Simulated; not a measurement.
The thulium ion Tm2+, 67 electrons, occupied as [Kr] 4d10 4f13 5p6 5f2 (not the ground configuration).

All-electron calculation, Dirac Kohn-Sham, RPBE, spin-unpolarised, spherical densities, finite nucleus; open shells fill j = l - 1/2 first; Fermi nuclear charge, rms radius 5.2256 fm. Program: a radial shooting solver on a logarithmic mesh with Libxc functionals.

Energy parts (eV):
total: -369401.14
kinetic: 408908.72
electron-nucleus: -913350.28
Hartree: 142826.59
exchange-correlation: -7786.17

Orbitals (lengths in bohr, moments of r in powers of bohr):
[
 {"orbital": "1s1/2", "occ.": "2", "eigenvalue (eV)": "-59241.35", "<r^4>": "8.081e-07"},
 {"orbital": "2s1/2", "occ.": "2", "eigenvalue (eV)": "-10018.23", "<r^4>": "0.0001243"},
 {"orbital": "2p1/2", "occ.": "2", "eigenvalue (eV)": "-9551.104", "<r^4>": "0.00007588"},
 {"orbital": "2p3/2", "occ.": "4", "eigenvalue (eV)": "-8570.903", "<r^4>": "0.0001046"},
 {"orbital": "3s1/2", "occ.": "2", "eigenvalue (eV)": "-2277.298", "<r^4>": "0.004691"},
 {"orbital": "3p1/2", "occ.": "2", "eigenvalue (eV)": "-2071.604", "<r^4>": "0.004197"},
 {"orbital": "3p3/2", "occ.": "4", "eigenvalue (eV)": "-1864.576", "<r^4>": "0.005332"},
 {"orbital": "3d3/2", "occ.": "4", "eigenvalue (eV)": "-1513.650", "<r^4>": "0.003724"},
 {"orbital": "3d5/2", "occ.": "6", "eigenvalue (eV)": "-1468.391", "<r^4>": "0.004008"},
 {"orbital": "4s1/2", "occ.": "2", "eigenvalue (eV)": "-476.1003", "<r^4>": "0.1146"},
 {"orbital": "4p1/2", "occ.": "2", "eigenvalue (eV)": "-393.3700", "<r^4>": "0.1283"},
 {"orbital": "4p3/2", "occ.": "4", "eigenvalue (eV)": "-346.8279", "<r^4>": "0.1637"},
 {"orbital": "4d3/2", "occ.": "4", "eigenvalue (eV)": "-210.7138", "<r^4>": "0.2261"},
 {"orbital": "4d5/2", "occ.": "6", "eigenvalue (eV)": "-202.2564", "<r^4>": "0.2447"},
 {"orbital": "5p1/2", "occ.": "2", "eigenvalue (eV)": "-62.9556", "<r^4>": "5.883"},
 {"orbital": "5p3/2", "occ.": "4", "eigenvalue (eV)": "-56.4514", "<r^4>": "7.611"},
 {"orbital": "4f5/2", "occ.": "6", "eigenvalue (eV)": "-37.6359", "<r^4>": "1.359"},
 {"orbital": "4f7/2", "occ.": "7", "eigenvalue (eV)": "-36.3956", "<r^4>": "1.468"},
 {"orbital": "5f5/2", "occ.": "2", "eigenvalue (eV)": "-7.4069", "<r^4>": "1045"},
 {"orbital": "5f7/2", "occ.": "0", "eigenvalue (eV)": "-7.3875", "<r^4>": "1058"}
]

The highest occupied level is 5f5/2 at -7.407 eV. The density falls to 0.001 e/bohr^3 at r = 5.52 bohr.

The run behind this took 0.18 s of wall time on one thread (processor not recorded).
